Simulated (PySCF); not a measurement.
CH₃ClFNSi₂, SMILES F[Si@]1(Cl)N=C[SiH2]1. Heavy atoms are numbered as in [F:1][Si@:2]1([Cl:3])[N:4]=[CH:5][SiH2:6]1. Hydrogens are named by the atom that carries them.

Coordinates come from a PBE-D3(BJ)/def2-SVP optimisation. The structure was generated by enumeration; whether it is a known compound was not checked.

These are PySCF with PBE/def2-TZVP values and carry that method's errors.

ESP charges are fitted to the potential on shells at 1.4 to 2.0 van der Waals radii. Atomic charges (e), one atom of each kind:

```
atom        ESP fit  Mulliken  Löwdin  meta-Löwdin    IAO
----------  -------  --------  ------  -----------  -----
F1            -0.19     -0.27    0.02        -0.46  -0.49
Si2            0.44      0.60   -0.27         1.01   1.13
Cl3           -0.10     -0.19    0.26        -0.25  -0.27
N4            -0.43     -0.21    0.02        -0.42  -0.50
C5 (CH)           …     -0.07   -0.32        -0.13  -0.18
Si6 (SiH2)        …      0.00    0.21         0.22   0.31
H on C5           …      0.12    0.12         0.12   0.15
H on Si6          …      0.01   -0.02        -0.05  -0.07
```

Task: Fill in the missing entries. (Estimate from the structure and the level; the computed values follow.)

Result: 
- C5 (CH), ESP fit: 0.22
- Si6 (SiH2), ESP fit: -0.03
- H on C5, ESP fit: 0.07
- H on Si6, ESP fit: 0.00

Computed Mayer and Wiberg (Löwdin basis) orders of the bonds:
```json
[
 {"bond": "F1–Si2", "Mayer": "1.15", "Wiberg": "1.72"},
 {"bond": "Si2–Cl3", "Mayer": "1.18", "Wiberg": "1.85"},
 {"bond": "Si2–N4", "Mayer": "1.01", "Wiberg": "1.18"},
 {"bond": "N4–C5", "Mayer": "1.84", "Wiberg": "2.28"},
 {"bond": "Si2–Si6", "Mayer": "0.90", "Wiberg": "1.01"},
 {"bond": "C5–Si6", "Mayer": "0.91", "Wiberg": "1.10"}
]
```
